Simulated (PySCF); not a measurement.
Structure problem from calculated spectra and properties.

Elements present: C, Cl, H and Si. Monoisotopic mass: 205.9308 u.

| Quantity | Value |
| --- | --- |
| Triplet | lowest triplet excitation (Tamm–Dancoff): 5.79 eV [TDA B3LYP/def2-SVPD] |
| Rotational structure | rotational constants A, B, C: 0.911, 0.630, 0.629 GHz [PBE0-D3(BJ)/def2-SVP] |
| Polarisability | 131.6 au [B3LYP/def2-SVPD] |
| 1H NMR | chemical shifts (computed TMS as zero) by class: 0.26 (9 H) ppm [GIAO KT2/pcSseg-1] |
| NMR, other nuclei | isotropic shieldings of nuclei other than C and H, by class: 311 (1 Si), 366 (1 Si), 774 (3 Cl) ppm [GIAO KT2/pcSseg-1] |
| 13C NMR | chemical shifts (computed TMS as zero) by class: -3.3 (3 C) ppm [GIAO KT2/pcSseg-1] |
| UV, first state | lowest singlet excitation: 6.43 eV (193 nm, f = 0.132) [TDDFT B3LYP/def2-SVPD] |
| Dipole | 3.30 D [B3LYP/def2-SVPD] |
| XPS | Si2p3/2 106.4, Si2p3/2 108.6, Cl2p3/2 206.0 (×3), C1s 290.4 (×3), Si1s 1846.2, Si1s 1848.7, Cl1s 2828.6 (×3) eV [ΔSCF SCAN, pcX-2 on the ionised atom, pcseg-1 elsewhere, spin-free X2C, 2p3/2 from a spin–orbit splitting computed afterwards within the 2p shell] |

Electronic properties: PySCF, gas phase, density fitting. Levels stand in brackets. Isolated species at its PBE0-D3(BJ)/def2-SVP geometry, gas phase. NMR values are class means; diastereotopic atoms form classes of their own.

Question: Which formula fits the mass and the elements?

Answer: C3H9Cl3Si2 (calculated 205.9308). No other formula that holds each of these elements comes within 0.0003 u with a fitting electron parity and a possible valence count.

Question: What is the compound? Reason from the data.

Answer: 3 carbons fall into 1 class: carbon bonded to Si and 3 H (-3.3 ppm, 3 C). All hydrogens form one class (0.26 ppm): hydrogen on carbon. The other shieldings belong to: 311 ppm, silicon bonded to 3 Cl and Si; 366 ppm, silicon bonded to 3 C and Si; 774 ppm, chlorine bonded to Si. The core levels belong to: Si2p3/2 106.4 eV, silicon bonded to 3 C and Si; Si2p3/2 108.6 eV, silicon bonded to 3 Cl and Si; Cl2p3/2 206.0 eV, chlorine bonded to Si; C1s 290.4 eV, carbon bonded to Si and 3 H; Si1s 1846.2 eV, silicon bonded to 3 C and Si; Si1s 1848.7 eV, silicon bonded to 3 Cl and Si; Cl1s 2828.6 eV, chlorine bonded to Si. One atom of each topological class was ionised and stands for its class. By its constants the optimised geometry is a nearly prolate symmetric top. Structure: SiCl3(SiMe3), `C[Si](C)(C)[Si](Cl)(Cl)Cl`. Computed isomers that give other values at the same levels: `C[Si](C)(Cl)[Si](C)(Cl)Cl` (core binding energies: Si2p3/2 107.2, Si2p3/2 107.9, Cl2p3/2 205.7, Cl2p3/2 205.8 (×2), C1s 290.5 (×2), C1s 290.7, Si1s 1847.0, Si1s 1847.9, Cl1s 2828.2, Cl1s 2828.4 (×2) eV). The assignments are read from this structure; whether some other isomer fits the data as well wasn't checked.

Time and hardware: 5 timed runs behind this (inputs of 17 atoms) took 2.2 to 6.1 min of wall time each (median 3 min), on one thread of AMD EPYC (where recorded). For example: KT2/pcSseg-1 NMR shielding, 2.2 min; TDDFT B3LYP/def2-SVPD, 3.5 min; PBE0-D3(BJ)/def2-SVP geometry optimisation, 6.1 min. This isn't a like-for-like benchmark. Some hosts were shared with other jobs.
